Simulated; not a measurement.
Mc I, 115 electrons, occupied as [Rn] 5f14 6d10 7s2 7p3 (a chosen configuration; the ground configuration is not known). All-electron calculation, Dirac Kohn-Sham, LDA (Slater exchange, Perdew-Zunger correlation), spin-unpolarised, spherical densities, point nucleus; open shells fill j = l - 1/2 first. Program: a radial shooting solver on a logarithmic mesh with Libxc functionals.

Unscreened Slater integrals over Kohn-Sham orbitals (eV). Large and small components are both included.

\begin{tabular}{lr}
integral & value \\ \hline
F0(7p3/2,7p3/2) & 6.5157 \\
F2(7p3/2,7p3/2) & 3.4168 \\
F0(7p3/2,7p1/2) & 7.5784 \\
G2(7p3/2,7p1/2) & 3.1188 \\
F0(7p3/2,7s1/2) & 7.9525 \\
G1(7p3/2,7s1/2) & 2.8591 \\
F0(7p3/2,6d5/2) & 8.2528 \\
F2(7p3/2,6d5/2) & 2.4022 \\
G1(7p3/2,6d5/2) & 0.94801 \\
G3(7p3/2,6d5/2) & 0.75941 \\
F0(7p1/2,7p1/2) & 9.6280 \\
F0(7p1/2,7s1/2) & 10.545 \\
G1(7p1/2,7s1/2) & 6.9106 \\
F0(7p1/2,6d5/2) & 11.436 \\
G3(7p1/2,6d5/2) & 2.5891 \\
F0(7s1/2,7s1/2) & 11.838 \\
F0(7s1/2,6d5/2) & 13.280 \\
G2(7s1/2,6d5/2) & 4.8088 \\
F0(6d5/2,6d5/2) & 16.030 \\
F2(6d5/2,6d5/2) & 8.5377 \\
F4(6d5/2,6d5/2) & 5.7462 \\
\end{tabular}

Run time: the calculation behind this took 0.25 s of wall time on one thread (processor not recorded).
